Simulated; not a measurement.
Consider the hydrogenolysis of a C–O bond: `NBOC[SiH2]F` + H₂ → `C[SiH2]F` + `NBO`.

Gas-phase electronic energies from the program, PBE0-D4/def2-TZVP geometries. CBS: MP2 limit from def2 TZ/QZ plus the TZ coupled-cluster correction, frozen cores. This one scheme is used for every species. DFT in def2-TZVPP. One conformer a species, not always the lowest.

`NBOC[SiH2]F`:

```xyz
13

N     1.026   -1.782   -1.235
B     1.576   -0.647   -0.627
O     0.824    0.282    0.043
C    -0.582    0.136    0.158
Si   -1.165    1.613    1.161
F    -2.756    1.508    1.334
H     0.048   -2.013   -1.236
H     1.601   -2.447   -1.720
H     2.754   -0.448   -0.676
H    -1.065    0.122   -0.828
H    -0.847   -0.803    0.665
H    -0.551    1.602    2.510
H    -0.861    2.878    0.452
```

H₂:

Z-matrix (Å, degrees):
```
H
H 1 0.746
```

`C[SiH2]F`:

```xyz
8

C     0.813   -0.262    0.491
Si   -0.696    0.263   -0.449
F    -1.901   -0.745   -0.126
H     1.118   -1.272    0.210
H     1.643    0.416    0.275
H     0.630   -0.243    1.568
H    -1.140    1.623   -0.053
H    -0.466    0.219   -1.916
```

`NBO`:

```xyz
7

N     0.354   -0.038   -1.007
B    -0.050    0.241    0.301
O    -0.572   -0.775    1.059
H     0.277   -0.954   -1.415
H     0.744    0.659   -1.614
H     0.065    1.354    0.739
H    -0.819   -0.487    1.938
```

```csv
level,ΔE (eV)
PBE0,-1.51
CCSD(T)/def2-TZVPP,-1.43
```

Problem. What does CCSD(T)/CBS give? (An estimate is asked.)

Solution. The program gave: -1.43 eV. The listed levels differ from it by -0.08, 0.00 eV.

Largest T1 diagnostic among the species: 0.012.

The D4 term adds +0.11 eV with B3LYP and +0.06 eV with PBE0; it sums over pairs of atoms, weighted by their polarisabilities, and B3LYP, whose exchange is more repulsive, gets the larger term. In def2-TZVPP, CCSD(T) changes the Hartree–Fock value by +0.16 eV (the triples alone add +0.05 eV) and MP2 changes it by +0.13 eV. From PBE to PBE0 (25 % exact exchange), in def2-TZVPP and without D4, ΔE moves by −0.06 eV.

B3LYP here is the variant with VWN-RPA as its local correlation; programs differ in this.

CCSD(T)/CBS has its own doubt, a few kJ/mol and more with outer-core shells, so smaller differences from it don't rank the levels.

Wall times of runs on species here (2 to 13 atoms): PBE0-D4/def2-TZVPP single point (4 runs), 0.05 to 2.1 s each on 2 threads, plus one NVIDIA H100 GPU for one of the runs; CCSD(T)/def2-TZVPP single point (4 runs), 0.1 to 18 s each on 2 threads, plus one NVIDIA H100 GPU for 2 of the runs; PBE0-D4/def2-TZVP relaxation (4 runs), 0.15 to 15 s each on 2 threads, plus one NVIDIA H100 GPU for one of the runs; PBE0-D4/def2-TZVP vibrational analysis (3 runs), 0.15 to 62 s each on 2 threads. The processor was AMD EPYC 7R13 (where recorded). Some hosts and some GPUs were shared, so the times are rough. The program was a development build.
